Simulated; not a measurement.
Problem. Species: the nobelium ion No4+. Configuration: [Hg] 5f13 6p5 (not the ground configuration). Calculated with a radial shooting solver on a logarithmic mesh with Libxc functionals: non-relativistic Kohn-Sham, exchange-only B88, spin-unpolarised, spherical densities, point nucleus; relativity is left out, which matters for an element this heavy. Some entries of the table are withheld. Estimate them.

orbital,occ.,eigenvalue (eV),<1/r> (bohr^-1),<r^2> (bohr^2)
1s,2,-124512.1,101.4,(1)
2s,2,-22079.23,24.16,0.004465
2p,6,(2),24.22,0.003269
3s,2,-5777.606,9.603,0.02648
3p,6,-5456.844,(3),0.02403
3d,10,-4857.082,9.540,0.01800
4s,2,-1559.787,4.441,0.1147
4p,6,-1406.142,4.371,0.1139
4d,10,-1118.063,4.237,0.1101
4f,14,(4),4.036,0.09752
5s,2,-371.4924,2.128,0.4600
5p,6,-308.0237,2.040,0.4930
5d,10,-194.7679,1.844,0.5861
6s,2,-80.4011,0.8997,2.277
6p,5,(5),0.8074,2.791
5f,13,-58.9462,1.403,1.033
6d,0,-35.4008,0.6056,4.829
7s,0,-28.9707,(6),10.68

Solution. 
(1) 1s <r^2> (bohr^2): 0.0002931
(2) 2p eigenvalue (eV): -21438.97
(3) 3p <1/r> (bohr^-1): 9.575
(4) 4f eigenvalue (eV): -714.4000
(5) 6p eigenvalue (eV): -62.2206
(6) 7s <1/r> (bohr^-1): 0.4067

The run behind this took 0.2 s (wall time) on one thread (processor not recorded).
